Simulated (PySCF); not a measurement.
C$_{4}$H$_{14}$BN, singlet, geometry from GFN2-xTB, with bond 19-11 at 1.4 times its length; CASSCF(2,2)/STO-3G in PySCF.

The PySCF input:
```python
from pyscf import gto, scf, mcscf
import numpy

mol = gto.M(
    atom='''
B     0.220791    0.991068    0.851288
H     0.168590    0.585891    1.974532
H     1.266250    1.516223    0.606749
C    -1.041691    1.941774    0.484779
H    -0.999730    2.825270    1.119385
H    -2.014105    1.484096    0.669252
H    -1.041836    2.308152   -0.542282
C     0.317762   -0.047175   -1.505912
N     0.217265   -0.391085   -0.091649
C    -0.999399   -1.163546    0.135388
C     1.372349   -1.200552    0.284739
H     0.374971   -0.947364   -2.126139
H     1.206741    0.558139   -1.666716
H    -0.550992    0.534394   -1.802275
H    -1.090149   -1.388612    1.195414
H    -0.983218   -2.098510   -0.433713
H    -1.864151   -0.578586   -0.165961
H     1.416959   -2.121186   -0.305654
H     2.646594   -0.397382    0.065098
H     1.309206   -1.451804    1.340694
''',
    basis='sto-3g',
    charge=0,
    spin=0,
    verbose=4,
)

mf = scf.RHF(mol)
mf.kernel()
mc = mcscf.CASSCF(mf, 2, 2)
mc.fix_spin_(ss=0.0)
mc.kernel()
occ = numpy.linalg.eigvalsh(mc.fcisolver.make_rdm1(mc.ci, mc.ncas, mc.nelecas))[::-1]
ss = mc.fcisolver.spin_square(mc.ci, mc.ncas, mc.nelecas)[0]
print('natural occupations', occ.round(4), ' <S^2>', round(ss, 4))
```

Question: What does PySCF print? Leave out banner, timings and long lists.

Answer: 
```
PySCF version 2.14.0

[INPUT] verbose = 4
[INPUT] num. atoms = 20
[INPUT] num. electrons = 50
[INPUT] charge = 0
[INPUT] spin (= nelec alpha-beta = 2S) = 0
[INPUT] symmetry False subgroup None
[INPUT] Mole.unit = angstrom
[INPUT] Symbol           X                Y                Z      unit          X                Y                Z       unit  Magmom
[...]
nuclear repulsion = 267.178301638046
number of shells = 32
number of NR pGTOs = 132
number of NR cGTOs = 44
basis = sto-3g
ecp = {}

******** <class 'pyscf.scf.hf.RHF'> ********
method = RHF
initial guess = minao
damping factor = 0
level_shift factor = 0
DIIS = <class 'pyscf.scf.diis.CDIIS'>
diis_start_cycle = 1
diis_space = 8
diis_damp = 0
SCF conv_tol = 1e-09
SCF conv_tol_grad = None
SCF max_cycles = 50
direct_scf = True
direct_scf_tol = 1e-13
Set gradient conv threshold to 3.16228e-05
Initial guess from minao.
init E= -236.59708240871
[...]
cycle= 1 E= -235.760570285686  delta_E= 0.837  |g|= 0.378  |ddm|= 4.89
[...]
cycle= 2 E= -235.816677191763  delta_E= -0.0561  |g|= 0.106  |ddm|= 0.645
[...]
cycle= 3 E= -235.820716308746  delta_E= -0.00404  |g|= 0.0303  |ddm|= 0.173
[...]
cycle= 4 E= -235.821119950417  delta_E= -0.000404  |g|= 0.00476  |ddm|= 0.0569
[...]
cycle= 5 E= -235.821129966448  delta_E= -1e-05  |g|= 0.00127  |ddm|= 0.00795
[...]
cycle= 6 E= -235.821130983595  delta_E= -1.02e-06  |g|= 0.000292  |ddm|= 0.00293
[...]
cycle= 7 E= -235.821131029918  delta_E= -4.63e-08  |g|= 5.44e-05  |ddm|= 0.000643
[...]
cycle= 8 E= -235.821131031543  delta_E= -1.62e-09  |g|= 8.78e-06  |ddm|= 0.000122
[...]
cycle= 9 E= -235.821131031581  delta_E= -3.77e-11  |g|= 1.73e-06  |ddm|= 1.68e-05
[...]
Extra cycle  E= -235.821131031583  delta_E= -1.88e-12  |g|= 5.59e-07  |ddm|= 3.16e-06
converged SCF energy = -235.821131031583

******** <class 'pyscf.mcscf.mc1step.CASSCF'> ********
CAS (1e+1e, 2o), ncore = 24, nvir = 18
max_cycle_macro = 50
max_cycle_micro = 4
conv_tol = 1e-07
conv_tol_grad = None
orbital rotation max_stepsize = 0.02
orbital rotation threshold for CI restart = 0.01
augmented hessian ah_max_cycle = 30
augmented hessian ah_conv_tol = 1e-12
augmented hessian ah_linear dependence = 1e-14
augmented hessian ah_level shift = 1e-08
augmented hessian ah_start_tol = 2.5
augmented hessian ah_start_cycle = 3
augmented hessian ah_grad_trust_region = 3
kf_trust_region = 3
kf_interval = 4
ci_response_space = 4
ci_grad_trust_region = 3
with_dep4 0
natorb = False
canonicalization = True
sorting_mo_energy = False
ao2mo_level = 2
internal_rotation = False
******** <class 'pyscf.fci.addons.SpinPenaltyFCISolver'> ********
max. cycles = 50
conv_tol = 1e-08
davidson only = True
linear dependence = 1e-12
level shift = 0.001
max iter space = 12
nroots = 1
pspace_size = 400
spin = None
CASCI E = -235.821134161708  S^2 = 0.0000000
Set conv_tol_grad to 0.000316228
macro iter   1 (  6 JK    1 micro), CASSCF E = -235.821142429697  dE = -8.26798941e-06  S^2 = 0.0000000
               |grad[o]|=5.07e-05  |grad[c]|=0.0039  |ddm|=8.89e-05  |maxRot[o]|=0.0592
macro iter   2 (  7 JK    2 micro), CASSCF E = -235.821187326485  dE = -4.48967883e-05  S^2 = 0.0000000
               |grad[o]|=0.000169  |grad[c]|=0.00204  |ddm|=0.000192  |maxRot[o]|=0.0699
macro iter   3 (  7 JK    2 micro), CASSCF E = -235.821313969300  dE = -1.26642815e-04  S^2 = 0.0000000
               |grad[o]|=0.000486  |grad[c]|=0.00185  |ddm|=0.00029  |maxRot[o]|=0.0699
macro iter   4 (  7 JK    2 micro), CASSCF E = -235.821591695366  dE = -2.77726066e-04  S^2 = 0.0000000
               |grad[o]|=0.00119  |grad[c]|=0.00187  |ddm|=0.000541  |maxRot[o]|=0.0699
macro iter   5 ( 21 JK    4 micro), CASSCF E = -235.827824676737  dE = -6.23298137e-03  S^2 = 0.0000000
               |grad[o]|=0.00241  |grad[c]|=0.0211  |ddm|=0.00874  |maxRot[o]|=0.313
macro iter   6 ( 21 JK    4 micro), CASSCF E = -235.845113883888  dE = -1.72892072e-02  S^2 = 0.0000000
               |grad[o]|=0.017  |grad[c]|=0.0261  |ddm|=0.0415  |maxRot[o]|=0.313
macro iter   7 ( 21 JK    4 micro), CASSCF E = -235.853300461265  dE = -8.18657738e-03  S^2 = 0.0000000
               |grad[o]|=0.0288  |grad[c]|=0.0167  |ddm|=0.0358  |maxRot[o]|=0.159
macro iter   8 ( 21 JK    4 micro), CASSCF E = -235.859692133713  dE = -6.39167245e-03  S^2 = 0.0000000
               |grad[o]|=0.024  |grad[c]|=0.0077  |ddm|=0.0106  |maxRot[o]|=0.159
macro iter   9 ( 12 JK    4 micro), CASSCF E = -235.860895745895  dE = -1.20361218e-03  S^2 = 0.0000000
               |grad[o]|=0.0106  |grad[c]|=0.00339  |ddm|=0.0026  |maxRot[o]|=0.0843
macro iter  10 (  7 JK    3 micro), CASSCF E = -235.860956967223  dE = -6.12213278e-05  S^2 = 0.0000000
               |grad[o]|=0.00239  |grad[c]|=0.000245  |ddm|=3.39e-05  |maxRot[o]|=0.0221
macro iter  11 (  3 JK    1 micro), CASSCF E = -235.860957007079  dE = -3.98563884e-08  S^2 = 0.0000000
               |grad[o]|=6.4e-05  |grad[c]|=3.68e-06  |ddm|=7.04e-06  |maxRot[o]|=0.000586
1-step CASSCF converged in  11 macro (133 JK  31 micro) steps
CASSCF canonicalization
Density matrix diagonal elements [1.91567985 0.08432015]
CASSCF energy = -235.860957007079
CASCI E = -235.860957007079  E(CI) = -1.53436350856757  S^2 = 0.0000000
natural occupations [1.9157 0.0843]  <S^2> 0.0
```
